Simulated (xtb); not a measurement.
H₇Ge₃, charge +1, singlet, at a GFN2-xTB geometry (a state made from the parent by changing its charge), atoms displaced at random by about 0.06 Å a coordinate; GFN2-xTB (xtb).

Starting point, a job that works:

Here is a job for xtb.
```
$ xtb mol.xyz --gfn 2 --chrg 1 --uhf 0 --opt --json

# file mol.xyz
10

Ge     2.09291448     0.37981948    -0.10016786
Ge    -0.02200998    -0.70948393    -0.39452128
Ge    -2.09111137     0.22297736     0.31928755
H      3.14979896     0.59568523     1.06325352
H      2.79292329     1.62364126    -1.05880059
H      0.29421201    -1.13822141    -1.79288711
H      0.63306405    -1.98453118     0.48867203
H     -3.14926397    -0.74691540     0.27429649
H     -2.18983769     1.43113060    -0.49117729
H     -1.79869161     0.64414417     1.85339594
```

It converges to -8.89696 Eh.

Edit:
```diff
-$ xtb mol.xyz --gfn 2 --chrg 1 --uhf 0 --opt --json
+$ xtb mol.xyz --gfn 2 --chrg 1 --uhf 0 --opt --optimise --json
```

Task: Predict the outcome of the edited job.

Result: An option is misspelt. The program ignores the option; the run is otherwise unchanged.

Edit:
```diff
-$ xtb mol.xyz --gfn 2 --chrg 1 --uhf 0 --opt --json
+$ xtb mol.xyz --gfn 3 --chrg 1 --uhf 0 --opt --json
```

Task: Predict the outcome of the edited job.

Result: --gfn 3 names no method. The program accepts it and gives the same energy as the correct input, -8.89696 Eh, so here the slip does no harm.

Edit:
```diff
-$ xtb mol.xyz --gfn 2 --chrg 1 --uhf 0 --opt --json
+$ xtb mol.xyz --gfn 2 --chrg 1 --uhf 0 --opt --iterations 3 --json
```

Task: Predict the outcome of the edited job.

Result: --iterations 3 is too few SCF cycles. The run doesn't converge: `-1- scf: Self consistent charge iterator did not converge`.
